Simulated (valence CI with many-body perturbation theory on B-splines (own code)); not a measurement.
The numbers below are computed, except where a source is named.
## A CI+MBPT run for Og XCVI

Level of theory: relativistic CI+MBPT: five valence electrons over a frozen Dirac-Fock core [Ar], radial functions for each j: 6 s, 6 p, 5 d, 5 f, 1 g, with the one-electron correlation potential Σ1 (screened to all orders), the two-electron term Σ2, the three-electron term Σ3, Breit, model QED; selected single and double excitations, second order for the rest, scaled by the run's own slope (own B-spline code, finite nucleus).

Command, and the settings that its task file holds:

```sh
python run_cv.py task.json out
```

```
atom Og  Z=118  mass_number=295  rms_radius_fm=6.1352
core [Ar]
valence 3d5
avg = 1
basis = S
breit = 1
cap = 10000
capref = 1200
cscale = 1
de = 0.0
dress = 0
eps = 2e-08
extrap = 1
h = 0.8
hh = 1
l2 = 3
lcore = 6
maxit = 60
n2 = 5
natural = 1
nlev = 20
nno = [3, 3, 3, 3, 1]
nroot = 26
nsp = [3, 3, 2, 2, 0]
pt2 = 1
qed = 1
rpa = 1
s1 = 1
s2 = 1
s3 = 1
screen = 1
tol = 2e-05
whole = 1
```

It took 8.9 s on 1 thread of Arm Neoverse V2 (shared host).

Log. The first blocks belong to the next ion, which gives the ionisation energy. Fields: 2J, parity (1 odd), roots, reference size, generating configurations, candidates as configurations/state functions, variational space P, stored matrix elements, Davidson steps; e2 is the range of second-order energies in hartree. The first line gives the box (bohr), its intervals, the orbitals and the steps of their self-consistent field. Window is the range of levels sought, series limit the energy at which the first omitted orbital would enter, core excitation an estimate of the first excitation out of the core, left out the lowest levels not solved, and shifts from estimates the range by which levels moved from their first estimate, all in cm⁻¹.

```
rmax 1.2 intervals 32 orbitals 40 references ['3d5', '3d4 4s', '3d4 4p'] scf 3 t 0.4
2J=0 par=0 roots 2 ref 17 generators 2 cand 1145/2051 P 565/997 nnz 0 it 0
2J=0 par=0 roots 2 ref 17 generators 3 cand 593/1071 P 1015/1856 nnz 0 it 4
   second order: generators 4 cand 143/212 e2 -0.00000 -0.00000
reference levels 556, estimated 9, window 3850246 1/cm; series limit 78469528, core excitation 4812807
2J=5 par=0 roots 2 ref 81 generators 3 cand 1372/16533 P 356/3605 nnz 3.7e+06 it 4
2J=5 par=0 roots 2 ref 81 generators 4 cand 1261/15507 P 876/9987 nnz 2.4e+07 it 5
   second order: generators 5 cand 1519/28141 e2 -0.00026 -0.00005
left out: unestimated 5617729, estimated 5028493, shifts from estimates 0 to 0
operators 0.6
```

The Davidson iterations converged. The settings are bad on purpose, so the numbers may not be properties of the ion.

No measured spectrum was set against this ion. As an estimate, large intervals hold to a few tenths of a per cent, small ones and those within an open d or f shell to about a per cent. The list stops below the first excitations out of the core. Only levels of the ground parity were solved; by the run's estimate the other parity begins above the list, which can be wrong where configurations are misplaced. The start configuration was taken from a lighter ion of the sequence.

```yaml
Valence_energy: -2971.981 hartree
Ionisation_energy: 15150 eV
Reference_configurations_for_the_orbitals: 3d5, 3d4 4s, 3d4 4p
Radial_orbitals: 40
Box_radius: 1.194 bohr
Largest_variational_space: 9987
Lowest_levels: (3d3/2^4 3d5/2) J=5/2 0.0000 eV
```

Levels are named by their leading jj configuration (3d3/2^4 stands for four electrons in 3d with j = 3/2), which in mixed levels can hold well under half, so a name can repeat and another be missing.
